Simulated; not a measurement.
Q: The mean radii <r> (bohr) of the occupied orbitals of an atom or ion are listed with their occupations. All-electron calculation, scalar-relativistic Kohn-Sham, BLYP, spin-unpolarised, spherical densities, finite nucleus; Fermi nuclear charge, rms radius of each element as measured or else 0.836 A^(1/3) + 0.57 fm. Program: a radial shooting solver on a logarithmic mesh with Libxc functionals.

orbital  occ.      <r>
1s          2  0.01529
2s          2  0.06431
2p          6  0.05882
3s          2   0.1659
3p          6   0.1685
3d         10   0.1528
4s          2   0.3633
4p          6   0.3884
4d         10   0.4064
4f         14   0.4177
5s          2   0.7884
5p          6   0.8945
5d         10    1.118
6s          2    1.885
6p          3    2.363

Name the element and its charge.

A: Z = 85, astatine, charge +2: At2+ in [Hg] 6p3. The 1s radius gives Z: for a bare nucleus <r> = (2 gamma + 1)/(2Z) with gamma = sqrt(1 - (Z/c)^2), 0.01511 bohr for Z = 85, and screening makes it slightly larger (0.01529 here). The occupations add up to 83, and the charge is Z minus that.

Run time: the run behind this took 0.21 s on one thread (processor not recorded).
